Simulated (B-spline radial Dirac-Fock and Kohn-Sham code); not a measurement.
**How the binding energies of Sn⁴⁺ add up**

System: tin as Sn⁴⁺, [Kr] 4d10, inside a Watson sphere of charge -4 and radius 2.4 Å (a model of the Madelung potential; inside it an electron's potential energy is raised by 24.0 eV); nuclear rms radius 4.6519 fm (A = 120).

Calculated with a B-spline atomic structure program, using Dirac-Fock (average of configuration) total-energy differences with a finite nucleus, the Breit interaction including its frequency dependence, and self-energy and vacuum-polarisation corrections. Correlation energy is missing from these numbers. Energies are counted from the vacuum level.

All terms are in eV, carry their sign (relaxation lowers the binding energy) and add up to the binding energy; ⟨r⟩ is the mean radius of the orbital in the initial state.

```
subshell  −ε (Koopmans)  relaxation   Gaunt  retardation  self-energy  vacuum polarisation  binding energy  ⟨r⟩ (bohr)
      1s        29388.7      -63.36  -69.13         5.48       -37.21                 4.91         29229.4       0.029
      2s         4544.0      -33.06   -6.22         0.35        -4.55                 0.56          4501.1       0.125
   2p1/2         4233.0      -36.46  -11.20         1.25         0.32                -0.02          4186.9       0.106
   2p3/2         4001.4      -35.30   -8.03         1.47        -0.10                -0.03          3959.4       0.111
      3s          931.4      -13.06   -0.85         0.03        -0.91                 0.11           916.7       0.337
   3p1/2          804.0      -13.51   -1.67         0.17         0.06                 0.00           789.0       0.329
   3p3/2          760.4      -13.04   -1.08         0.22        -0.02                -0.01           746.5       0.340
   3d3/2          537.7      -14.46   -0.46         0.02         0.08                -0.01           522.9       0.311
   3d5/2          528.8      -14.26   -0.20         0.02         0.05                -0.01           514.4       0.315
      4s          177.9       -3.05   -0.13         0.00        -0.18                 0.02           174.6       0.823
   4p1/2          133.6       -2.74   -0.25         0.03         0.01                 0.00           130.6       0.869
   4p3/2          125.7       -2.54   -0.15         0.04         0.00                 0.00           123.0       0.895
   4d3/2          54.02       -1.85   -0.02         0.00         0.01                 0.00           52.15       1.058
   4d5/2          52.86       -1.79    0.02         0.00         0.01                 0.00           51.09       1.070
```

For the deepest level, K (1s), the Breit terms make up -0.218 % of the binding energy, QED -0.111 % and orbital relaxation -0.217 %.
